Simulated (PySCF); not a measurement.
Fill in the blanks.

Compound: C7H12P (charge +1).
Numbering: `[CH2:1]=[CH:2][P+:3]1([CH3:4])[CH2:5][CH:6]=[CH:7][CH2:8]1` (hydrogens: H9, H10 on C1; H11 on C2; H12, H13, H14 on C4; H15, H16 on C5; H17 on C6; H18 on C7; H19, H20 on C8)

| property | level | value |
| --- | --- | --- |
| point group | PBE0-D3(BJ)/def2-SVP | C1 |
| rotational constants A, B, C | PBE0-D3(BJ)/def2-SVP | 2.277, 1.537, 1.276 GHz |
| HOMO energy | PBE0/def2-SVPD | -11.66 eV |
| LUMO energy | PBE0/def2-SVPD | ? |
| lowest singlet excitation | TDDFT PBE0/def2-SVPD | 5.09 eV (243 nm, f = 0.000) |
| strongest line among the 10 lowest singlet transitions | TDDFT PBE0/def2-SVPD | ? |
| lowest triplet excitation (Tamm–Dancoff) | TDA PBE0/def2-SVPD | ? |
| static isotropic polarisability | PBE0/def2-SVPD | ? |
| vertical ionisation energy | ΔSCF PBE0/def2-SVPD | 13.66 eV |
| vertical electron affinity | ΔSCF PBE0/def2-SVPD | 3.78 eV |
| electronic spatial extent ⟨r²⟩ about the centre of nuclear charge | PBE0/def2-SVPD | 1110 bohr² |
| 13C chemical shifts (computed TMS as zero) by class | GIAO PBE0/pcSseg-1 | ? |
| 1H chemical shifts (computed TMS as zero) by class | GIAO PBE0/pcSseg-1 | 7.50 (H10), 6.89 (H9), 6.51 (H11), 6.34 (H17/H18), 3.18 (H16/H20), 3.14 (H15/H19), 1.99 (H12/H13/H14) ppm |
| isotropic shieldings of nuclei other than C and H, by class | GIAO PBE0/pcSseg-1 | ? |

Gas-phase values; electronic properties from PySCF, density fitting. One conformer (not necessarily the lowest) at the PBE0-D3(BJ)/def2-SVP geometry, without solvent or vibrations. NMR classes are plain means over equivalent atoms (diastereotopic ones count apart unless rotation or inversion swaps them), as if these changed places fast; in this geometry the members of some classes differ.

What is the strongest line among the 10 lowest singlet transitions?

S2 at 6.69 eV (185 nm, f = 0.261).

Give the 13C chemical shifts (computed TMS as zero) by class.

159.2 (C1), 135.7 (C6/C7), 125.3 (C2), 37.1 (C5/C8), 8.9 (C4) ppm.

Give the isotropic shieldings of nuclei other than C and H, by class.

296 (P3) ppm.

What is the static isotropic polarisability?

95.1 au.

Give the lowest triplet excitation (Tamm–Dancoff).

4.02 eV.

The LUMO energy?

-5.54 eV.

The largest Löwdin shares of the HOMO are 0.34 on C6, 0.34 on C7, 0.08 on C8 and 0.08 on C5. The rotational constants make it an asymmetric top with κ = (2B − A − C)/(A − C) = -0.48, nearer the prolate limit (−1). The 10 singlets span 5.09 to 7.92 eV, and their oscillator strengths add up to 0.55. No computed singlet falls in the visible range (750 to 380 nm, 1.65 to 3.26 eV); S1 lies 1.83 eV above its blue end. With B = h/(8π²I), that is 505.379 GHz u Å² over I, the principal moments of inertia are 222.0, 328.9 and 396.0 u Å² (most abundant isotopes); the inertial defect Ic − Ia − Ib is -154.9 u Å² (zero for a rigid planar frame, negative otherwise).

Wall times with 20 atoms in the input: PBE0/pcSseg-1 NMR shielding, 40 s; PBE0-D3(BJ)/def2-SVP geometry optimisation, 1.8 min; TDDFT PBE0/def2-SVPD, 4.5 min. They ran on one thread of Arm Neoverse V1. The times give a sense of scale, and aren't a controlled comparison. The hosts were shared with other jobs.
